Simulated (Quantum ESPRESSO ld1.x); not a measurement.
Cf88+, configuration [Ne]. All-electron calculation, scalar-relativistic Kohn-Sham, revPBE, spin-unpolarised, spherical densities, point nucleus. Program: ld1.x of Quantum ESPRESSO 7.5.

Radial electron density D(r) = 4 pi r^2 rho(r):

| r (bohr) | D(r) (e/bohr) |
|---|---|
| 0.001337 | 42.64 |
| 0.001647 | 53.57 |
| 0.002044 | 66.86 |
| 0.002516 | 81.29 |
| 0.003123 | 97.31 |
| 0.003845 | 112.6 |
| 0.004772 | 126.6 |
| 0.005923 | 136.5 |
| 0.007292 | 140.2 |
| 0.00905 | 137.0 |
| 0.01114 | 128.2 |
| 0.01383 | 117.2 |
| 0.01703 | 111.2 |
| 0.02113 | 115.8 |
| 0.02623 | 132.3 |
| 0.03229 | 151.2 |
| 0.04008 | 158.1 |
| 0.04934 | 140.8 |
| 0.06124 | 99.99 |
| 0.0754 | 55.23 |
| 0.09358 | 21.34 |
| 0.1161 | 5.443 |
| 0.143 | 0.9024 |
| 0.1775 | 0.07551 |
| 0.2185 | 0.003350 |

D(r) has 2 maxima, at r = 0.00735, 0.0385 bohr, and minima at 0.0176 bohr, inside which lie 1.96 electrons.

Run time: the run behind this needed 0.68 s (wall time) on one thread of Intel Xeon at 2.6 GHz. The host was shared, so the time is rough.
